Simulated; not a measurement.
`[ZnH][S][GaH2]` + `O[SiH2]F` → `F[SiH2][O][ZnH]` + `[SH][GaH2]` at 600 K and 1 bar (ligand exchange at a Zn–S bond).

Gas-phase electronic energies from the program, PBE0-D4/def2-TZVP geometries. CCSD(T)/CBS adds triple-zeta CCSD(T) − MP2 to the extrapolated MP2 energy (def2 sets, frozen cores). For Ga outer-core shells are correlated without core-valence functions, which leaves a few kJ/mol of doubt a bond. Scalar relativity is left out up to krypton. Each species was taken in one conformer, which may not be the lowest.

```json
{"species": "`[ZnH][S][GaH2]`", "CCSD(T)/CBS energy (Eh)": "-4101.94463", "H − E (kJ/mol)": "105.1", "S (J/(mol·K))": "404.6"}
{"species": "`O[SiH2]F`", "CCSD(T)/CBS energy (Eh)": "-465.96250", "H − E (kJ/mol)": "127.7", "S (J/(mol·K))": "331.4"}
{"species": "`F[SiH2][O][ZnH]`", "CCSD(T)/CBS energy (Eh)": "-2244.35972", "H − E (kJ/mol)": "131.6", "S (J/(mol·K))": "413.5"}
{"species": "`[SH][GaH2]`", "CCSD(T)/CBS energy (Eh)": "-2323.53734", "H − E (kJ/mol)": "95.0", "S (J/(mol·K))": "327.9"}
```

H − E and S are ideal-gas, rigid-rotor, harmonic terms from PBE0-D4/def2-TZVP, for one conformer and one mirror image of each species. 1 Eh = 2625.50 kJ/mol, R = 8.31446 J/(mol·K).

Task: By hand: ΔE, ΔH, ΔS and ΔG.

Result: ΔE = (-2244.35972) + (-2323.53734) − (-4101.94463) − (-465.96250) = 0.01007 Eh = 26.4 kJ/mol. Δ(H − E) = 131.6 + 95.0 − 105.1 − 127.7 = -6.2, so ΔH = 20.2 kJ/mol. ΔS = 413.5 + 327.9 − 404.6 − 331.4 = 5.4 J/(mol·K). ΔG = 20.2 − 600 × (5.4)/1000 = 17.0 kJ/mol.

Task: By hand: the equilibrium constant, and the temperature at which ΔG would vanish if ΔH and ΔS stayed fixed.

Result: log₁₀ K = −ΔG/(RT ln 10) = -1.5. ΔG = 0 at ΔH/ΔS = 3741 K, far beyond where these terms or the molecules hold.

The number of gas molecules stays the same, so ΔS is small and ΔH decides. A doubt of 5 kJ/mol in ΔE shifts log₁₀ K by 0.4 here. Other conformers and mirror images would add mixing entropy, several J/(mol·K) or more a flexible species. Modes under 60 cm⁻¹, often nearly free rotors, make the harmonic entropy too high. These are equilibria of isolated gas molecules and say nothing of rates. Largest T1 diagnostic: 0.015 (customary marks: 0.02 for closed shells, 0.045 for open ones).

Wall times of runs on species here (5 to 7 atoms): PBE0-D4/def2-TZVP relaxation (4 runs), 8.5 to 41 s each; PBE0-D4/def2-TZVP vibrational analysis (4 runs), 30 to 86 s each. They ran on 2 to 4 threads of AMD EPYC 9B14 or Intel Xeon 6975P-C (where recorded). Some hosts were shared with other jobs. The program was a development build.
